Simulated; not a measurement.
## Energy profile

The step: SiNH₄F ([NH2][SiH2][F]) + CH₄ → CH₇NSi ([CH3][SiH2][NH2]) + HF; bonds formed: Si1–C7, F2–H6; bonds broken: Si1–F2, H6–C7 (atoms numbered as in the saddle structure below).

```
atom    x (Å)    y (Å)    z (Å)
 Si1  -0.7022   0.0123   0.2517
  F2   0.1662  -1.7283  -0.1800
  H3  -1.9077  -0.5634  -0.3822
  H4  -1.0071   1.4773   0.3465
  N5  -0.2199  -0.2722   1.8489
  H6   0.5428  -0.7669  -0.7996
  C7   0.6872   0.4727  -1.2592
  H8   0.1099  -1.1620   2.1784
  H9  -0.2866   0.4389   2.5544
 H10   1.2898   1.2037  -0.7236
 H11   1.3671  -0.0761  -1.9284
 H12  -0.0393   0.9640  -1.9069
```

Electronic energies by CCSD(T) at an estimated basis limit (MP2 extrapolated from triple and quadruple zeta, plus CCSD(T) − MP2 in triple zeta), on PBE0-D4/def2-TZVP structures; CH₈FNSi, closed shell; no counterpoise correction. Basis: def2-TZVPP and def2-QZVPP; cores frozen in the correlated methods. Extrapolation: Hartree–Fock as exp(−7.88 √X), correlation as X^−2.97.

(1) Give the profile in eV, counted from the separated reactants. (Judge from chemistry; the value comes from the calculation.)

The T1 diagnostic stays at or below 0.012.

Results:

(1) By the calculation:
| point | eV |
| --- | --- |
| separated: SiNH₄F (linked as [NH2][SiH2][F]; Si1, F2, H3, H4, N5, H8, H9; singlet) + CH₄ (H6, C7, H10, H11, H12; singlet) | 0.000 |
| start structure | -0.058 |
| saddle | 2.984 |
| end structure | 1.186 |
| separated: CH₇NSi (linked as [CH3][SiH2][NH2]; Si1, H3, H4, N5, C7, H8, H9, H10, H11, H12; singlet) + HF (F2, H6; singlet) | 1.655 |

For scale, one of the runs: CCSD(T)/def2-TZVPP, 247 basis functions, launched by `dft run in.yaml --threads 4 --pin off --events-out ev --progress --plain --max-ram 9574MiB`. The run took 2.6 min on 4 CPU threads of an Arm Neoverse V1 (shared host), with 5.2 GiB of host memory at its peak.
